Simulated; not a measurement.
An input meant for Co(NCS)2(THF)2 (C₁₀H₁₆CoN₂O₂S₂) (charge 0, doublet).

```yaml
crystal:
  periodic: [false, false, false]
  atoms:
    - {symbol: Co, position_ang: [0.980211, -0.026656, 0.703471]}
    - {symbol: N, position_ang: [1.110760, -1.040940, 2.119259]}
    - {symbol: C, position_ang: [1.180896, -2.079037, 3.000209]}
    - {symbol: S, position_ang: [1.200210, -3.320436, 3.984125]}
    - {symbol: N, position_ang: [2.158772, 1.408409, 0.775477]}
    - {symbol: C, position_ang: [2.761000, 2.190681, 1.274345]}
    - {symbol: S, position_ang: [3.816267, 3.700988, 1.062660]}
    - {symbol: O, position_ang: [-0.221610, 1.432472, -0.296024]}
    - {symbol: C, position_ang: [0.577725, 1.358846, -1.756259]}
    - {symbol: C, position_ang: [0.151266, 2.510154, -2.516424]}
    - {symbol: C, position_ang: [0.231752, 3.701123, -1.070589]}
    - {symbol: C, position_ang: [-0.608134, 2.561043, 0.045125]}
    - {symbol: H, position_ang: [-0.078823, 0.467970, -2.428254]}
    - {symbol: H, position_ang: [1.641742, 1.124246, -1.705440]}
    - {symbol: H, position_ang: [0.947121, 2.956466, -3.159706]}
    - {symbol: H, position_ang: [-0.669673, 2.615430, -2.846856]}
    - {symbol: H, position_ang: [1.362167, 3.671473, -0.997831]}
    - {symbol: H, position_ang: [-0.312575, 4.644871, -1.145028]}
    - {symbol: H, position_ang: [-0.004410, 2.553935, 0.985857]}
    - {symbol: H, position_ang: [-1.518244, 2.903786, 0.038580]}
    - {symbol: O, position_ang: [-0.482663, -1.425284, -0.062688]}
    - {symbol: C, position_ang: [-1.628745, -1.549943, 0.619696]}
    - {symbol: C, position_ang: [-2.326730, -2.598842, 0.392969]}
    - {symbol: C, position_ang: [-0.922217, -3.647389, 0.555206]}
    - {symbol: C, position_ang: [0.214291, -2.655322, -0.424315]}
    - {symbol: H, position_ang: [-2.302624, -0.646717, 0.194926]}
    - {symbol: H, position_ang: [-1.566178, -1.247872, 1.703593]}
    - {symbol: H, position_ang: [-2.740328, -2.851658, 1.168209]}
    - {symbol: H, position_ang: [-2.689739, -2.757565, -0.797606]}
    - {symbol: H, position_ang: [-0.750591, -3.716400, 1.439934]}
    - {symbol: H, position_ang: [-0.912022, -4.660298, -0.052614]}
    - {symbol: H, position_ang: [1.135448, -2.801957, 0.141438]}
    - {symbol: H, position_ang: [0.015369, -2.878876, -1.269933]}
basis:
  gaussian: {orbitals: def2-SVPD, fitting: {mean_field: def2-universal-jkfit}, final_grid: {core_spheres: 20, valence_spheres: 16, degree: 47}, nuclear_model: gaussian}
magnetization: {spin_polarized: true, initial_magnetization: 1}
hamiltonian: {xc: {name: r2SCAN}, dispersion: rvv10}
scf: {omitted_lower_state_checks: [starts]}
relax: {f_tol: 0.0001, max_steps: 1}
```

```sh
$ dft run in.yaml --threads 2 --pin off --events-out ev --progress --plain --max-ram 32768MiB --backend cuda --devices 0, --max-vram 18GiB
```

Shortened log:

```
Functional definition: r2SCAN+rVV10
1866 factors; integrals over basis functions are off by at most 2.8e-1 eV
mean field evaluation 1: about -76883.0882 eV, gradient 1.3e2 eV
mean field evaluation 2: about -74280.6119 eV, gradient 5.6e2 eV
mean field evaluation 4: about -76806.9130 eV, gradient 1.8e2 eV
mean field evaluation 8: about -76946.8138 eV, gradient 7.6e0 eV
mean field evaluation 16: about -76947.4160 eV, gradient 2.0e-2 eV
mean field evaluation 32: about -76947.4160 eV, gradient 8.8e-6 eV
mean field -76947.41600904 eV, -2827.7653815005 hartree, gradient 8.5e-7 eV, S^2 1.407140; 0 other end points of the search recorded, 0 dependent functions left out
reference -76947.41606917 eV, -2827.7653837102 hartree; 83, 82 occupied and 419, 420 virtual orbitals, 1866 factors
relax step   1: F+E_penalty+E_count = -76947.41600904 eV  Δ(F+E_penalty+E_count) = +0.000e0 eV  max|allowed force component| = 1.582e1 eV/Å  Δτ_max = 0.0000 Å  (253 SCF iters, accepted)
Error: geometry relaxation did not converge after 1 steps: max|allowed force component| = 1.58e1 eV/Å (threshold 1.0e-4). Raise `relax.max_steps` over both its present limit and 1, loosen `relax.f_tol`, or start from a geometry closer to equilibrium. Where this run's directory can be resumed (`checkpoint.write`), a resume goes on for up to `relax.max_steps` more
```

Task: Something in this input is off. What?

Result: The relaxation is allowed too few steps for its threshold. The SCF steps converged, but the relaxation ran out of steps.

The run behind this (33 atoms in its input) lasted 21 s of wall time on one NVIDIA H100 GPU, with 2 threads of AMD EPYC 7R13. The host and GPU were shared, so the time is rough. The program was a development build.
